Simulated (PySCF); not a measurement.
Molfile (atoms numbered from 1):
```
C3H12GeSi
     RDKit          3D

 17 16  0  0  0  0  0  0  0  0999 V2000
    2.0103   -0.4320   -0.1675 C   0  0  0  0  0  0  0  0  0  0  0  0
    1.1477   -0.5746    1.0801 C   0  0  0  0  0  0  0  0  0  0  0  0
   -0.7719   -0.2833    0.7516 Ge  0  0  2  0  0  4  0  0  0  0  0  0
   -1.4482   -1.6549   -0.4760 C   0  0  0  0  0  0  0  0  0  0  0  0
   -1.1150    1.8830   -0.1938 Si  0  0  0  0  0  4  0  0  0  0  0  0
    1.9497    0.5836   -0.5909 H   0  0  0  0  0  0  0  0  0  0  0  0
    1.7013   -1.1312   -0.9609 H   0  0  0  0  0  0  0  0  0  0  0  0
    3.0725   -0.6327    0.0458 H   0  0  0  0  0  0  0  0  0  0  0  0
    1.4671    0.1341    1.8613 H   0  0  0  0  0  0  0  0  0  0  0  0
    1.2532   -1.5823    1.5161 H   0  0  0  0  0  0  0  0  0  0  0  0
   -1.5326   -0.3878    2.0951 H   0  0  0  0  0  0  0  0  0  0  0  0
   -0.9403   -1.5812   -1.4487 H   0  0  0  0  0  0  0  0  0  0  0  0
   -2.5288   -1.5357   -0.6396 H   0  0  0  0  0  0  0  0  0  0  0  0
   -1.2667   -2.6579   -0.0616 H   0  0  0  0  0  0  0  0  0  0  0  0
   -0.5374    2.9524    0.6804 H   0  0  0  0  0  0  0  0  0  0  0  0
   -0.4490    1.9713   -1.5328 H   0  0  0  0  0  0  0  0  0  0  0  0
   -2.5713    2.1698   -0.3867 H   0  0  0  0  0  0  0  0  0  0  0  0
  1  2  1  0
  2  3  1  0
  3  4  1  0
  3  5  1  0
  1  6  1  0
  1  7  1  0
  1  8  1  0
  2  9  1  0
  2 10  1  0
  3 11  1  1
  4 12  1  0
  4 13  1  0
  4 14  1  0
  5 15  1  0
  5 16  1  0
  5 17  1  0
M  END
```

Geometry: PBE0-D3(BJ)/def2-SVP; GIAO shifts from PySCF 2.14.0 with density-fitted response routines, gas phase, non-relativistic, averaged over equivalent atoms.

At PBE0/pcSseg-1 (176 basis functions, 19 s wall time on 1 thread of an x86-64 server CPU, shared host):
```tsv
atoms	δ (ppm)
C1	11.4
C2	9.0
C4	-6.8
Ge3	-139.4
Si5	-105.2
H11	4.09
H15/H16/H17	3.53
H6/H7/H8	1.06
H10	0.85
H9	0.79
H12/H13/H14	0.27
```

δ = σ(ref) − σ, references computed at the same level: 13C (184.41 ppm) and 29Si (351.99 ppm) and 1H (31.27 ppm) vs TMS; 73Ge (1330.28 ppm) vs GeMe4.

Question: What do these become at HF/pcSseg-1?

Answer: 
```csv
atoms,δ at HF/pcSseg-1,change
C1,10.8,-0.6
C2,3.1,-5.9
C4,-8.9,-2.1
Ge3,-122.8,+16.6
Si5,-92.3,+12.9
H11,3.65,-0.44
H15/H16/H17,3.36,-0.17
H6/H7/H8,1.03,-0.03
H10,0.55,-0.30
H9,0.44,-0.35
H12/H13/H14,0.17,-0.10
```

δ = σ(ref) − σ, references computed at the same level: 13C (190.85 ppm), 29Si (393.43 ppm), 1H (31.69 ppm) against TMS; GeMe4 for 73Ge (1497.88 ppm).

The largest change is at Ge3 (germanium bonded to 2 C, Si, H). Cost: 176 basis functions, 9.2 s wall time on 1 thread of an x86-64 server CPU, shared host. The order of the carbon signals is the same at both levels.

Relativistic effects, spin–orbit coupling among them, are left out; they matter for Ge and for the light atoms bonded to it.
